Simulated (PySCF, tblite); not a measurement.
Compound: C₅H₁₂BBrO.
Numbering: `[CH3:1][C@@H:2]1[CH2:3][O+:4]([CH3:5])[B@H-:6]1[CH2:7][Br:8]` (hydrogens: H9, H10, H11 on C1; H12 on C2; H13, H14 on C3; H15, H16, H17 on C5; H18 on B6; H19, H20 on C7)

Cartesian coordinates in Å at the GFN2-xTB level; atoms count from 1:
```xyz
20
C5H12BBrO angstrom
C      2.1430   -1.1865   -0.1750
C      1.0341   -0.4045    0.5126
C     -0.2919   -1.1587    0.6350
O     -1.1374   -0.0519    0.2730
C     -2.2653   -0.3237   -0.5330
B      0.2093    0.7446   -0.3108
C      0.2013    2.2330    0.2984
Br    -1.3297    3.2755   -0.3636
H      3.0220   -0.5566   -0.2833
H      1.8322   -1.5054   -1.1672
H      2.4219   -2.0681    0.4017
H      1.3850   -0.0906    1.4975
H     -0.5750   -1.5390    1.6220
H     -0.3710   -1.9632   -0.1020
H     -2.9753   -0.9359    0.0286
H     -1.9844   -0.8397   -1.4563
H     -2.7231    0.6335   -0.7804
H      0.2132    0.6709   -1.4916
H      0.1071    2.2684    1.3826
H      1.0786    2.8085    0.0086
```

Jobs on this species (20 atoms, 90 electrons) with PySCF (density fitting). Hardware: one thread, Arm Neoverse N1 (aarch64), shared host. Times come from a shared host and carry two figures at best.

| level and settings | work | basis functions | SCF cycles | wall time |
| --- | --- | --- | --- | --- |
| PBE0/pcSseg-1 | shieldings, ring-centre shieldings, charges and field gradients | 220 | 12 | 90 s |

**Question.** Fill in the missing figures.

**Answer.** 
